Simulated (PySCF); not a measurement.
Radial density of Rn (radon, neutral)

BHandHLYP, [Rn], closed-shell 1S. Computed with PySCF 2.14 in aug-cc-pVTZ-DK3, with the spin-free X2C one-electron Hamiltonian (Gaussian nucleus).

```tsv
r (bohr)	4πr²ρ (e/bohr)
0.0135	115.4
0.0227	110.6
0.0382	158.0
0.0642	143.4
0.108	146.5
0.182	115.3
0.306	107.1
0.514	52.02
0.865	27.59
1.45	8.985
2.45	3.631
4.12	0.4864
6.92	0.008005
```

Densities and radii are taken from the X2C orbitals without a picture-change correction, which distorts them close to the nucleus.

Spin-orbit coupling, which splits the p, d and f shells strongly at this Z, is absent.
